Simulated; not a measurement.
Exchange energies: the exact (Fock) value of the Kohn-Sham orbitals and density-functional approximations, as 100 (|E| - |E exact|)/|E exact|, negative where the magnitude is too small. Species: Rn [Rn]; Yb17+ [Kr] 4d10 4f7. Method: non-relativistic Kohn-Sham, PBE, spin-polarised, spherical densities, point nucleus; computed with a radial shooting solver on a logarithmic mesh with Libxc functionals. Every spin shell is full or empty, so the densities are truly spherical. Functionals are evaluated on that one density, not self-consistently.

functional	Rn	Yb17+
exact (hartree)	-387.363	-262.638
LDA	-3.72	-4.37
B88	+0.02	-0.04
PBE	-0.38	-0.48
PBEsol	-1.79	-2.08
PW91	0.00	-0.08
OPTX	+1.93	+1.62
WC	-0.64	-0.83
SOGGA	-1.79	-2.10
G96	+0.43	+0.35
TPSS	-0.48	-0.46
revTPSS	-0.93	-0.99
MS2	-0.70	-0.73
TASK	-1.79	-1.98
MVS	+0.04	+0.02

Time and hardware: of two timed runs behind this, the shorter needed 0.15 s of wall time and the longer 0.2 s, on one thread (processor not recorded).
